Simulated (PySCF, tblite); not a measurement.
**Complex of zinc chloride and 2 × ammonia**

A gas-phase complex of zinc chloride and 2 × ammonia; neutral, singlet. The structure comes from a short search (6 tight-binding starts) and was relaxed by PBE0-D3(BJ)/def2-SVPD; another way of binding may lie lower. No frequency run checks that it is a minimum.

Parts: 1 = zinc chloride ([Cl][Zn][Cl]), atoms 1–3; 2 = ammonia (N), atoms 4–7; 3 = ammonia (N), atoms 8–11.

Coordinates in Å:
```
Cl1     0.546    1.983    0.185
Zn2     0.572    0.186   -1.136
Cl3    -0.156   -1.923   -1.066
N4     -0.416    0.929   -2.849
H5      0.082    0.933   -3.735
H6     -1.246    0.350   -2.971
H7     -0.713    1.882   -2.645
N8      2.641   -0.117   -1.427
H9      3.058    0.024   -0.508
H10     3.127    0.504   -2.070
H11     2.813   -1.081   -1.705
```

| contact | kind (by geometry) | distance (Å) | angle (°) |
| --- | --- | --- | --- |
| Zn2···N8 | bond | 2.111 | - |
| Zn2···N4 | bond | 2.112 | - |

The parts are joined by the bonds Zn2–N8 and Zn2–N4, so these are energies of forming such bonds; deforming the relaxed parts to their shape in the adduct costs 11.3 kcal/mol, which the interaction energies leave out.

Interaction energies are complex less parts, with the parts frozen as they stand in it; counterpoise-corrected, in kcal/mol (PySCF).

Task: Give the interaction energy at each level run.

Result: 
```tsv
level	interaction	superposition error removed
wB97M-D3(BJ)/def2-SVPD	-57.09	-7.70
PBE0-D3(BJ)/def2-SVPD	-58.53	-7.60
```

Task: What holds them together? Decompose the wB97M-D3(BJ)/def2-SVPD energy: frozen parts, their antisymmetrised product, then relaxation.

Result: electrostatic -126.0, Pauli repulsion +117.0, orbital relaxation -51.3, dispersion correction -4.5 kcal/mol, which sum to the value before the counterpoise correction; the Pauli term holds the exchange-correlation of the frozen density too. Of the attraction, 69 % is electrostatic, 28 % is orbital relaxation, 2 % is dispersion correction.

The parts were also relaxed and run alone, at the levels used for the complex: shieldings by PBE0/pcSseg-1; core levels by delta-SCF with SCAN, pcX-2 on the ionised atom and pcseg-1 elsewhere, spin-free X2C (2p3/2 is the spin-free 2p value less a third of a first-order spin-orbit splitting).

Values alone: shielding of Zn2 (ppm): 1721.1; shielding of N8 (ppm): 266.6; shielding of N4 (ppm): 266.6; Cl1 2p3/2 core level (eV): 206.03; N4 1s core level (eV): 405.54; N8 1s core level (eV): 405.54.

Task: How do these values change when the complex forms?

Result: 
```tsv
property	alone	in the complex	change
shielding of Zn2 (ppm)	1721.1	1555.1	-166.0
shielding of N8 (ppm)	266.6	238.2	-28.4
shielding of N4 (ppm)	266.6	237.0	-29.6
Cl1 2p3/2 core level (eV)	206.03	203.84	-2.19
N4 1s core level (eV)	405.54	407.30	+1.75
N8 1s core level (eV)	405.54	407.33	+1.78
```

The 4 runs behind this took 2.5 min in all, one thread each of Arm Neoverse V1 on a shared host, launched as `OMP_NUM_THREADS=1 python cluster_run.py task.json out`.
